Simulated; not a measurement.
Fractional charge and spin in the 7s shell of copernicium: the spin-up occupation runs from 0 to 1 and the spin-down occupation from 0 to 1; the fullest corner is Cn, [Rn] 5f14 6d10 7s(up 1, down 1). Calculated with a radial shooting solver on a logarithmic mesh with Libxc functionals: scalar-relativistic Kohn-Sham, SCAN, spin-polarised, spherical densities, finite nucleus; meta-GGA in the generalised Kohn-Sham scheme; Fermi nuclear charge, rms radius of each element as measured or else 0.836 A^(1/3) + 0.57 fm. Energy (eV) above the fullest corner. The planes named below are the two flat planes that join the four corners, with an edge along up + down = one added electron.

| down \ up | 0 | 0.25 | 0.5 | 0.75 | 1 |
|---|---|---|---|---|---|
| 0 | 36.061 | 29.630 | 23.718 | 18.351 | 13.535 |
| 0.25 | 29.630 | 23.789 | 18.464 | 13.668 | 9.417 |
| 0.5 | 23.718 | 18.464 | 13.710 | 9.477 | 5.779 |
| 0.75 | 18.351 | 13.668 | 9.477 | 5.795 | 2.634 |
| 1 | 13.535 | 9.417 | 5.779 | 2.634 | 0.000 |

Corners above the fullest one (they belong to Cn+ and the next ion): (up 1, down 0) 13.535 eV, (up 0, down 1) 13.535 eV, (up 0, down 0) 36.061 eV. With half an added electron in each spin the energy lies 0.175 eV from the planes, and with half an added electron in spin up alone -1.080 eV. The planes are only a guide here: the flat-plane condition holds for ground states with one frontier orbital, while this shell lies below other occupied shells, so the corners above the fullest one are inner-hole states and not the ground states of those ions.

Cost: 15 timed runs behind this took 0.42 to 0.5 s of wall time each (median 0.46 s), on one thread (processor not recorded).
